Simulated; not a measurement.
Results of a calculation; reference values are marked as such.
Isoelectronic series with 17 electrons, all held in the configuration [Ne] 3s2 3p5, which need not be the ground one along the series. Level of theory: scalar-relativistic Kohn-Sham, SCAN, spin-unpolarised, spherical densities, finite nucleus; meta-GGA in the generalised Kohn-Sham scheme; Fermi nuclear charge, rms radius of each element as measured or else 0.836 A^(1/3) + 0.57 fm (a radial shooting solver on a logarithmic mesh with Libxc functionals). Total energies (hartree) and mean radii <r> (bohr):

ion,E (hartree),3p,3s
Cl,-461.65365,1.835,1.544
Ti5+,-846.86006,0.9956,0.9557
Co10+,-1355.26736,0.7006,0.6961
Ge15+,-1988.51583,0.5426,0.5478
Rb20+,-2748.92644,0.4430,0.4513
Mo25+,-3639.41399,0.3741,0.3830
Ag30+,-4663.50338,0.3235,0.3321
Te35+,-5825.38800,0.2847,0.2924
La40+,-7130.0451,0.2539,0.2607
Sm45+,-8583.3019,0.2289,0.2345
Ho50+,-10192.0887,0.2081,0.2126
Hf55+,-11964.5174,0.1905,0.1939
Ir60+,-13910.3228,0.1754,0.1776
Pb65+,-16040.9313,0.1624,0.1634
Fr70+,-18369.9393,0.1509,0.1508
U75+,-20914.2055,0.1408,0.1394

Run times: 16 timed runs behind this needed 0.06 to 0.08 s of wall time each (median 0.07 s), on one thread (processor not recorded).
